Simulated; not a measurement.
Zr, configuration [Kr] 4d1.75 5s2 5d0.25 (fractional occupations, a model configuration).

Calculated with a radial shooting solver on a logarithmic mesh with Libxc functionals: Dirac Kohn-Sham, OLYP, spin-unpolarised, spherical densities, finite nucleus; open shells fill j = l - 1/2 first; Fermi nuclear charge, rms radius 4.2694 fm.

Energy parts (hartree):
total: -3600.34657
kinetic: 3720.65640
electron-nucleus: -8686.11935
Hartree: 1480.69786
exchange-correlation: -115.58148

Orbitals (lengths in bohr, moments of r in powers of bohr; <r^-3> diverges for s and p1/2; r(90%) holds 90 % of the orbital's charge):
orbital,occ.,eigenvalue (hartree),<1/r>,<r^-3>,r(90%),<r^2>
1s1/2,2,-654.7499,41.25,-,0.0664,0.001853
2s1/2,2,-90.85876,9.342,-,0.251,0.03110
2p1/2,2,-83.19199,9.315,-,0.227,0.02360
2p3/2,4,-80.03762,8.913,2034,0.233,0.02498
3s1/2,2,-14.96377,3.163,-,0.678,0.2405
3p1/2,2,-12.10803,3.058,-,0.689,0.2409
3p3/2,4,-11.60474,2.962,328.5,0.704,0.2519
3d3/2,4,-6.57430,2.761,46.68,0.723,0.2443
3d5/2,6,-6.48202,2.736,44.70,0.728,0.2481
4s1/2,2,-2.06835,1.120,-,1.77,1.662
4p1/2,2,-1.30179,0.9989,-,1.99,2.064
4p3/2,4,-1.23636,0.9728,42.82,2.04,2.159
5s1/2,2,-0.18965,0.3506,-,5.44,15.29
4d3/2,1.75,-0.18315,0.6263,2.709,3.55,5.829
5d3/2,0.25,-0.00770,0.07252,0.02392,31.0,416.0

The highest occupied level is 5d3/2 at -0.209 eV. The electron density at the nucleus is 7.471e+04 e/bohr^3. Summed over all electrons, <r^2> = 165.5 bohr^2, which gives a Langevin (diamagnetic) susceptibility term of -131 x 10^-6 cm^3/mol. The density falls to 0.001 e/bohr^3 at r = 4.97 bohr.

Empty levels of this run are not shown, since the potential may be unsettled where no density lies.

Time and hardware: the calculation behind this took 0.74 s of wall time on one thread (processor not recorded).
